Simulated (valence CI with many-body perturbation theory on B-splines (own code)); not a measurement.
**Ac7+: E2, M1 decay**

Method: configuration interaction combined with many-body perturbation theory (CI+MBPT): four valence electrons over a frozen Dirac-Fock core [Xe] 4f14 5d10, radial functions for each j: 11 s, 11 p, 9 d, 7 f, 5 g, 2 h, 1 i, with the one-electron correlation potential Σ1, the two-electron term Σ2, the three-electron term Σ3, Breit, model QED; selected CI, second order for the rest, scaled by the run's own slope (own B-spline code, finite nucleus).

No measured spectrum was set against this ion. As an estimate, levels hold to about 250 cm⁻¹ or 0.2 % of their energy and the worst to 1 %, as in measured heavy ions of charge 2 to 7; those with d or f electrons hold less well. Core correlation moves these levels by up to 16000 cm⁻¹, and in measured spectra 5 to 20 % of such shifts remained as error; rates that hang on mixing are uncertain with them.

Lines 1 to 50 of 57 in falling wavelength, among levels below 50.347 eV, chosen from the decays that carry over 1 % of a level's rate. Wavelengths and rates use the calculated energies, so an error of 500 cm⁻¹ moves a line at 167.3 nm by 0.84 % and its rate by three times that or more. Electric multipoles are in the length gauge, E1 and E2 with the static RPA response of the core. Weak lines are less certain than strong ones. Lines between different terms over intervals too small for the method are left out, as are lines whose strength nearly cancels. The highest levels of a list are the least certain.

Levels are named by their leading jj configuration (3d3/2^4 stands for four electrons in 3d with j = 3/2), which in mixed levels can hold well under half, so a name can repeat and another be missing.

```tsv
λ vac (nm)	Upper	Lower	Type	A (s⁻¹)	Branch %
167.3	(5f5/2 6s^2 6p3/2) J=3	(5f5/2 6s^2 6p1/2) J=2	M1	1.01e+03	1.3
160.1	(5f7/2 6s^2 6p3/2) J=4	(5f7/2 6s^2 6p1/2) J=4	M1	8.15e+02	4.2
159.4	(6s^2 6p1/2 6p3/2) J=1	(6s^2 6p1/2^2) J=0	M1	3.24e+03	100.0
154.3	(5f7/2 6s^2 6p3/2) J=4	(5f7/2 6s^2 6p1/2) J=3	M1	5.76e+02	2.9
152.3	(5f7/2 6s^2 6p3/2) J=5	(5f7/2 6s^2 6p1/2) J=4	M1	2.83e+03	90.8
152.3	(5f7/2 6s^2 6p3/2) J=5	(5f7/2 6s^2 6p1/2) J=4	E2	9.37e+01	3.0
149.1	(5f5/2 6s^2 6p3/2) J=2	(5f5/2 6s^2 6p1/2) J=2	M1	2.10e+03	2.9
147.1	(5f7/2 6s^2 6p3/2) J=5	(5f7/2 6s^2 6p1/2) J=3	E2	1.92e+02	6.2
146.2	(6s^2 6p3/2^2) J=2	(6s^2 6p1/2 6p3/2) J=2	M1	3.02e+03	42.4
146.2	(6s^2 6p3/2^2) J=2	(6s^2 6p1/2 6p3/2) J=2	E2	4.47e+02	6.3
144.3	(6s^2 6p1/2 6p3/2) J=2	(6s^2 6p1/2^2) J=0	E2	2.17e+02	99.3
144.3	(5f5/2 6s^2 6p3/2) J=3	(5f5/2 6s^2 6p1/2) J=3	M1	1.54e+03	1.9
141.4	(5f5/2 6s^2 6p3/2) J=1	(5f5/2 6s^2 6p1/2) J=2	M1	2.84e+03	5.8
136.6	(5f7/2 6s^2 6p3/2) J=4	(5f5/2 6s^2 6p1/2) J=3	M1	1.53e+03	7.8
133.6	(5f5/2 6s^2 6p3/2) J=4	(5f7/2 6s^2 6p1/2) J=4	M1	8.36e+02	2.3
133.4	(6s^2 6p3/2^2) J=2	(6s^2 6p1/2 6p3/2) J=1	M1	3.30e+03	46.3
133.4	(6s^2 6p3/2^2) J=2	(6s^2 6p1/2 6p3/2) J=1	E2	2.51e+02	3.5
129.6	(5f5/2 6s^2 6p3/2) J=4	(5f7/2 6s^2 6p1/2) J=3	M1	6.75e+02	1.8
124.6	(5f5/2 6s^2 6p3/2) J=1	(5f5/2 6s^2 6p1/2) J=3	E2	6.63e+02	1.4
120.6	(5f7/2 6s^2 6p3/2) J=2	(5f7/2 6s^2 6p1/2) J=3	M1	3.39e+03	1.3
117.0	(6s^2 6p3/2^2) J=0	(6s^2 6p1/2 6p3/2) J=2	E2	1.66e+03	13.8
116.9	(5f5/2 6s^2 6p3/2) J=4	(5f5/2 6s^2 6p1/2) J=3	M1	1.77e+03	4.8
108.7	(6s^2 6p3/2^2) J=0	(6s^2 6p1/2 6p3/2) J=1	M1	1.03e+04	86.2
84.83	(5f5/2 6s^2 6p1/2) J=3	(6s^2 6p1/2 6p3/2) J=2	E2	9.48e+02	86.8
81.49	(5f7/2 6s^2 6p3/2) J=4	(6s^2 6p3/2^2) J=2	E2	1.92e+03	9.8
80.82	(5f7/2 6s^2 6p3/2) J=2	(6s^2 6p3/2^2) J=0	E2	5.06e+03	2.0
80.36	(5f5/2 6s^2 6p1/2) J=3	(6s^2 6p1/2 6p3/2) J=1	E2	1.44e+02	13.1
79.30	(5f5/2 6s^2 6p3/2) J=2	(6s^2 6p3/2^2) J=2	E2	1.43e+03	1.9
79.18	(5f7/2 6s^2 6p1/2) J=3	(6s^2 6p1/2 6p3/2) J=2	E2	8.08e+02	11.4
78.52	(5f7/2 6s^2 6p3/2) J=3	(6s^2 6p3/2^2) J=2	E2	5.20e+03	1.5
78.47	(5f5/2 6s^2 6p1/2) J=2	(6s^2 6p1/2 6p3/2) J=2	E2	5.72e+02	1.2
77.90	(5f7/2^2 6s^2) J=6	(5f7/2 6s^2 6p3/2) J=5	E2	6.00e+03	17.1
77.74	(5f7/2 6s^2 6p1/2) J=4	(6s^2 6p1/2 6p3/2) J=2	E2	4.96e+03	99.7
77.06	(5f5/2 6s^2 6p3/2) J=1	(6s^2 6p3/2^2) J=2	E2	7.37e+02	1.5
76.02	(5f7/2^2 6s^2) J=6	(5f7/2 6s^2 6p3/2) J=4	E2	6.02e+03	17.2
75.81	(5f5/2 5f7/2 6s^2) J=6	(5f5/2 6s^2 6p3/2) J=4	E2	1.12e+04	24.7
75.59	(5f5/2 5f7/2 6s^2) J=5	(5f5/2 6s^2 6p3/2) J=3	E2	3.45e+03	2.8
75.27	(5f7/2 6s^2 6p1/2) J=3	(6s^2 6p1/2 6p3/2) J=1	E2	6.25e+03	88.2
74.63	(5f5/2 6s^2 6p1/2) J=2	(6s^2 6p1/2 6p3/2) J=1	E2	1.79e+03	3.7
74.03	(5f5/2 6s^2 6p3/2) J=4	(6s^2 6p3/2^2) J=2	E2	7.54e+03	20.4
72.63	(6s^2 6p3/2^2) J=2	(6s^2 6p1/2^2) J=0	E2	1.14e+02	1.6
53.42	(5f5/2 6s^2 6p3/2) J=3	(6s^2 6p1/2 6p3/2) J=2	E2	1.64e+04	20.5
52.96	(5f5/2^2 6s^2) J=4	(5f5/2 6s^2 6p1/2) J=2	E2	2.14e+04	8.2
52.40	(5f5/2 5f7/2 6s^2) J=5	(5f7/2 6s^2 6p1/2) J=4	E2	2.54e+04	20.6
52.33	(5f7/2 6s^2 6p3/2) J=4	(6s^2 6p1/2 6p3/2) J=2	E2	1.44e+04	73.8
51.76	(5f5/2 5f7/2 6s^2) J=5	(5f7/2 6s^2 6p1/2) J=3	E2	1.08e+04	8.8
51.61	(5f5/2 6s^2 6p3/2) J=3	(6s^2 6p1/2 6p3/2) J=1	E2	1.17e+04	14.6
51.54	(5f7/2^2 6s^2) J=6	(5f7/2 6s^2 6p1/2) J=4	E2	7.83e+03	22.3
51.42	(5f5/2 6s^2 6p3/2) J=2	(6s^2 6p1/2 6p3/2) J=2	E2	1.25e+04	17.0
50.83	(5f5/2 6s^2 6p1/2) J=2	(6s^2 6p1/2^2) J=0	E2	4.54e+04	94.9
```

Run time: the calculation behind this took 7.7 min on one thread of Intel Xeon at 2.3 GHz. The host was shared with other jobs.
